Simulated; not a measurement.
Reaction (formal exchange of groups at a Ge–Cl bond): `[SiH3][O][Ge][Cl]` + CH₄ → `[CH3][Ge][O][SiH3]` + HCl

Computed with an electronic-structure code on PBE0-D4/def2-TZVP structures; ΔE is electronic, products minus reactants. CCSD(T)/CBS adds triple-zeta CCSD(T) − MP2 to the extrapolated MP2 energy (def2 sets, frozen cores). This one scheme is used for every species. Functionals use def2-TZVPP. For Ge outer-core shells are correlated without core-valence functions, which leaves a few kJ/mol of doubt a bond. Scalar relativity is left out up to krypton. Each species was taken in one conformer, which may not be the lowest.

`[SiH3][O][Ge][Cl]`:

```xyz
7

Si    0.046   -0.481   -0.788
O     0.868   -0.300    0.637
Ge    0.741    0.642    2.127
Cl   -1.096    1.784    1.675
H     0.778   -1.490   -1.592
H    -1.336   -0.959   -0.532
H     0.000    0.805   -1.527
```

CH₄:

Z-matrix (Å, degrees):
```
C
H 1 1.090
H 1 1.090 2 109.5
H 1 1.090 2 109.5 3 -120.0
H 1 1.090 2 109.5 3 120.0
```

`[CH3][Ge][O][SiH3]`:

```xyz
10

C     1.995   -0.526   -0.947
Ge    0.752    1.000   -0.710
O    -0.456    0.056    0.233
Si   -1.898    0.413    0.925
H     2.307   -0.887    0.039
H     2.878   -0.262   -1.531
H     1.464   -1.347   -1.439
H    -1.829    0.139    2.384
H    -2.251    1.847    0.722
H    -2.961   -0.433    0.324
```

HCl:

```xyz
2

Cl   -0.032    0.637    0.044
H     0.032   -0.637   -0.044
```

```
             level  ΔE (kJ/mol)  difference from CCSD(T)/CBS
            PBE-D4        164.3                          8.0
           BLYP-D4        170.8                         14.5
         r2SCAN-D4        166.7                         10.4
            B97M-V        168.1                         11.8
               PBE        163.5                          7.2
              BLYP        169.3                         13.0
RPA@PBE/def2-TZVPP        148.1                         -8.2
     CCSD/def2-SVP        158.1                          1.8
      HF/CBS(def2)        166.2                          9.9
    CCSD/CBS(def2)        155.4                         -0.9
       CCSD(T)/CBS        156.3                            0
```

Largest T1 diagnostic among the species: 0.014.

Leaving LDA and LC-ωPBE aside and taking each functional with its dispersion term where it has one, the values, not all of them listed here, spread over 12.2 kJ/mol, from PBE-QIDH to BLYP-D4. LDA lies −5.2 kJ/mol from PBE without D4. In def2-TZVPP, CCSD(T) changes the Hartree–Fock value by −14.9 kJ/mol (the triples alone add +0.9 kJ/mol) and MP2 changes it by −10.3 kJ/mol.

CCSD(T)/CBS has its own doubt, a few kJ/mol and more with outer-core shells, so smaller differences from it don't rank the levels.

Wall times of runs on species here (2 to 10 atoms): BLYP-D4/def2-TZVPP single point (4 runs), 0.2 to 4.7 s each; PBE0-D4/def2-TZVPP single point (4 runs), 0.2 to 6.5 s each; CCSD(T)/def2-SVP single point (4 runs), 0.1 to 15 s each; r2SCAN-D4/def2-TZVPP single point (4 runs), 0.6 to 8 s each; B97M-V/def2-TZVPP single point (4 runs), 0.7 to 13 s each; PBE0-D4/def2-TZVP vibrational analysis (4 runs), 1.5 s to 7.9 min each. They ran on 2 threads (processor not recorded). The program was a development build.
